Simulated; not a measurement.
Isoelectronic series with 3 electrons, each ion in its NIST ground configuration. All-electron calculation, scalar-relativistic Kohn-Sham, PBE, spin-polarised, spherical densities, point nucleus; open shells are filled with parallel spins first (spin-orbit coupling, left out, can overturn this in heavy ions). Program: a radial shooting solver on a logarithmic mesh with Libxc functionals. Total energies (hartree) and orbital eigenvalues (eV):

| ion | configuration | E (hartree) | 2s up | 1s down | 1s up |
|---|---|---|---|---|---|
| Li | [He] 2s1 | -7.46301 | -3.2280 | -51.5152 | -51.7414 |
| K16+ | [He] 2s1 | -388.81188 | -1008.376 | -4394.262 | -4399.282 |
| Co24+ | [He] 2s1 | -800.60178 | -2181.168 | -9235.382 | -9242.908 |
| Br32+ | [He] 2s1 | -1365.39159 | -3820.286 | -15920.36 | -15930.51 |
| Tc40+ | [He] 2s1 | -2089.84109 | -5949.524 | -24526.16 | -24539.07 |
| Sb48+ | [He] 2s1 | -2983.05300 | -8601.672 | -35158.12 | -35174.02 |
| Pr56+ | [He] 2s1 | -4057.2049 | -11820.90 | -47957.28 | -47976.43 |
| Ho64+ | [He] 2s1 | -5328.5104 | -15666.36 | -63111.34 | -63134.11 |
| Re72+ | [He] 2s1 | -6818.7158 | -20217.92 | -80871.86 | -80898.74 |
| Bi80+ | [He] 2s1 | -8557.5156 | -25585.30 | -101581.9 | -101613.5 |
| Es96+ | [He] 2s1 | -12967.5069 | -39463.23 | -154000.9 | -154045.2 |

Estimate the row of Pa88+ ([He] 2s1).

Answer. E (hartree) -10586.6667; 2s up -31923.82; 1s down -125723.0; 1s up -125760.3.

Time and hardware: 12 timed runs behind this took 0.05 to 0.06 s of wall time each (median 0.05 s), on one thread (processor not recorded).
